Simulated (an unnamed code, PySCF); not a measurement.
This unnamed-code input computes a BLYP/def2-TZVPD energy:

Unnamed-code input:
```yaml
crystal:
  periodic: [false, false, false]
  atoms:
    - {symbol: Cl, position_ang: [1.67396132, 0.34604040, -0.06080254]}
    - {symbol: C, position_ang: [0.60093478, -0.99847587, -0.02298582]}
    - {symbol: C, position_ang: [-0.72031732, -0.91602633, 0.02537229]}
    - {symbol: Cl, position_ang: [-1.61799549, 0.55146701, 0.05968378]}
    - {symbol: H, position_ang: [1.09109596, -1.96072980, -0.04188706]}
    - {symbol: H, position_ang: [-1.32621992, -1.80988304, 0.04658721]}
basis:
  gaussian:
    orbitals: def2-TZVPD
hamiltonian:
  xc: {name: BLYP}
output: {forces: true}
```

Task: Write an input for the same energy in PySCF and say what it gives.

Result: 
```python
from pyscf import gto, scf, dft

mol = gto.M(
    atom='''
    Cl    1.67396132    0.34604040   -0.06080254
    C     0.60093478   -0.99847587   -0.02298582
    C    -0.72031732   -0.91602633    0.02537229
    Cl   -1.61799549    0.55146701    0.05968378
    H     1.09109596   -1.96072980   -0.04188706
    H    -1.32621992   -1.80988304    0.04658721
    ''',
    basis='def2-tzvpd',
    charge=0,
    spin=0,
    verbose=4,
)

mf = dft.RKS(mol, xc='blyp').density_fit(auxbasis='def2-universal-jkfit')
mf.grids.level = 3
mf.conv_tol = 1e-9
mf.max_cycle = 100
mf.max_memory = 1500
mf.kernel()
if not mf.converged:
    mf = mf.newton()
    mf.kernel(mf.make_rdm1())
mf.analyze()
```
It gives -997.81003 Eh, and the unnamed code -997.80996 Eh, a difference of 0.07 mEh, from the treatment of integrals and grids.
